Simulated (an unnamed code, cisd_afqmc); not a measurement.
Species: C2HCl2, charge 0, doublet. C2HCl2 (SMILES [C](=CCl)Cl, doublet).
B3LYP-D3(BJ)/def2-TZVP minimum from the unnamed code:
```xyz
5

Cl     1.8169     1.1462     0.0054
C      0.6993    -0.1836    -0.0212
C     -0.5961    -0.0057     0.0120
Cl    -1.9223    -1.0113     0.0018
H      1.1730    -1.1577    -0.0673
```
Charge 0, spin multiplicity 2.

Quantity: enthalpy of formation at 298 K (by atomisation, with harmonic B3LYP-D3(BJ) thermal terms and the atoms' measured values of the G2/97 table; no spin-orbit terms), in kcal/mol. Radicals and triplets start from unrestricted determinants; spin-orbit coupling is neglected. Cores are frozen in correlated methods. Rows without X2C or -DK are non-relativistic. The Monte Carlo rows (phaseless AFQMC, CISD trial, step 0.005/hartree) carry one-sigma bars that omit the constraint's bias. Outlying blocks are dropped, and bars are widened where a walk drifts. Over all cases where full CI ran beside it in this data, AFQMC minus full CI had a median of +0.1 mEh and passed +0.4 mEh in a tenth of the cases. CBS(X,Y): correlation extrapolated as X^-3, Hartree-Fock from the larger set (Q,5: extrapolated as (X+1)exp(-9√X)). A bracket is a step between two methods taken in the basis named. 'core' is core correlation in cc-pwCVTZ (1s frozen past Ne), 'X2C' scalar relativity in cc-pVTZ-DK, both at CCSD(T). Where a partner has so few electrons that a lower coupled-cluster level is exact, that level stands in. The UHF reference of C2HCl2 (Cl[C]=CCl, doublet) is spin-contaminated (<S^2> up to 0.23 over the pure value in the sets run).

| level | program | enthalpy of formation at 298 K (kcal/mol) |
|---|---|---|
| HF/cc-pV(5+d)Z | unnamed code | 185.8 |
| HF/CBS(cc-pV(Q+d)Z,cc-pV(5+d)Z) | unnamed code | 185.7 |
| CCSD(T)/cc-pV(5+d)Z | unnamed code | 63.0 |
| CCSD(T)/CBS(cc-pV(T+d)Z,cc-pV(Q+d)Z) + core + X2C | unnamed code | 58.6 |
| AFQMC/CISD/cc-pV(T+d)Z | cisd_afqmc | 73.9 ± 0.4 |
| AFQMC/CISD/cc-pV(Q+d)Z | cisd_afqmc | 65.2 ± 0.4 |
| CCSD(T)/CBS(cc-pV(T+d)Z,cc-pV(Q+d)Z) + [AFQMC/CISD - CCSD(T)]/cc-pV(T+d)Z + core + X2C | unnamed code + cisd_afqmc | 57.3 ± 0.4 |
| CCSD(T)/CBS(cc-pV(Q+d)Z,cc-pV(5+d)Z) + [AFQMC/CISD - CCSD(T)]/cc-pV(T+d)Z + core + X2C | unnamed code + cisd_afqmc | 56.8 ± 0.4 |
